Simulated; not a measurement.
A set of 12 reactions (ligand exchange), with CCSD(T)/CBS values in kJ/mol:

| reaction | ΔE |
| --- | --- |
| `N[Si](N)([AlH2])[SiH3]` + `C[Si](O)(F)F` → `C[Si](F)(F)[O][AlH2]` + `N[SiH](N)[SiH3]` | -180.0 |
| `FC(I)[CH2][GaH2]` + `NB1CS1` → `[GaH2][NH]B1CS1` + `CC(F)I` | -57.4 |
| `B[SiH2]CS[SiH3]` + `BO` → `BO[SiH3]` + `B[SiH2]CS` | -25.9 |
| `O[SiH](Cl)[S][GeH2][Cl]` + HBr → `O[SiH](Cl)Br` + `[SH][GeH2][Cl]` | -26.3 |
| `[F][InH][GeH3]` + HCl → `[F][InH][Cl]` + GeH₄ | -58.3 |
| `C=N[SiH2]N[SiH3]` + `[NH2][SbH][OH]` → `[OH][SbH][NH][SiH3]` + `C=N[SiH2]N` | -7.4 |
| `CBS` + CH₃SH → `CSBS` + CH₄ | -80.8 |
| `O=CB[SiH3]` + `N[SiH2]O[SiH3]` → `[SiH3]N[SiH2]O[SiH3]` + `BC=O` | -65.9 |
| `[CH3][AlH][SnH2][OH]` + CH₃OH → `C[O][SnH2][OH]` + `[CH3][AlH2]` | 24.6 |
| `OBC(F)S` + `[OH][SnH3]` → `OB[O][SnH3]` + `FCS` | -144.1 |
| `COB(N)O[SiH3]` + `[OH][In]([Cl])[O][SiH3]` → `[SiH3][O][In]([Cl])[O][SiH3]` + `COB(N)O` | -12.0 |
| `CO[SiH2]CC[Si](F)(F)F` + H₂Se → `CO[SiH2][SeH]` + `CC[Si](F)(F)F` | -71.7 |

Calculated with an electronic-structure code (gas phase, PBE0-D4/def2-TZVP geometries, no zero-point term in ΔE). CCSD(T)/CBS is the MP2 limit (def2-TZVPP, def2-QZVPP) plus CCSD(T) − MP2 in def2-TZVPP, frozen cores. This one scheme is used for every species. DFT in def2-TZVPP. B3LYP here is the variant with VWN-RPA as its local correlation; programs differ in this. Elements past krypton have def2 core potentials. For Br, Ga, Ge, I, In, Sb, Se, Sn outer-core shells are correlated without core-valence functions, which leaves a few kJ/mol of doubt a bond. Scalar relativity is left out up to krypton. Each species was taken in one conformer, which may not be the lowest. Close contacts that the SMILES don't draw, and that count in the energies: Ga···I 3.02 Å in `FC(I)[CH2][GaH2]`.

Give the mean, mean absolute and largest difference (level minus CCSD(T)/CBS, kJ/mol) for: PBE-D4, PBE0-D4, B3LYP-D4, ωB97X-V, ωB97M-V, PBE, PBE0, B3LYP, HF/def2-TZVPP, MP2/def2-TZVPP, SCS-MP2/def2-TZVPP, HF/def2-QZVPP, MP2/def2-QZVPP, HF/CBS(def2). (Estimate.)

The calculation gave: 
```csv
level,mean,mean absolute,largest
PBE-D4,9.3,10.3,28.9
PBE0-D4,6.2,6.6,19.4
B3LYP-D4,0.8,1.7,6.1
ωB97X-V,0.0,2.7,-6.4
ωB97M-V,0.4,2.0,6.0
PBE,7.8,10.0,27.0
PBE0,4.8,6.6,17.6
B3LYP,-1.5,4.6,-12.1
HF/def2-TZVPP,-13.2,15.8,-27.3
MP2/def2-TZVPP,-2.8,3.2,-9.0
SCS-MP2/def2-TZVPP,-4.9,5.0,-12.7
HF/def2-QZVPP,-14.1,16.9,-30.0
MP2/def2-QZVPP,-2.8,3.2,-9.4
HF/CBS(def2),-14.3,17.0,-30.4
```

The largest T1 diagnostic in the set is 0.021, for `BC=O` (customary mark 0.02).

CCSD(T)/CBS is a level of theory with its own doubt, and the functionals carry their triple-zeta basis error, so these figures describe this set and don't rank the functionals.

Wall times of runs on species here (2 to 18 atoms): PBE-D4/def2-TZVPP single point (48 runs), 0.25 to 17 s each on 2 to 4 threads, plus one NVIDIA H100 GPU for 4 of the runs; B97M-V/def2-TZVPP single point (38 runs), 0.7 to 31 s each on 2 to 4 threads; MP2/def2-QZVPP single point (37 runs), 3.3 to 44 s each on 2 to 4 threads, plus one NVIDIA H100 GPU for 8 of the runs; PBE0-D4/def2-TZVP vibrational analysis (37 runs), 1.5 s to 4.5 min each on 2 to 4 threads, plus one NVIDIA H100 GPU for 2 of the runs. They ran on various AMD EPYC, Arm Neoverse and Intel Xeon processors (where recorded). Some hosts and some GPUs were shared, so the times are rough. The program was a development build.
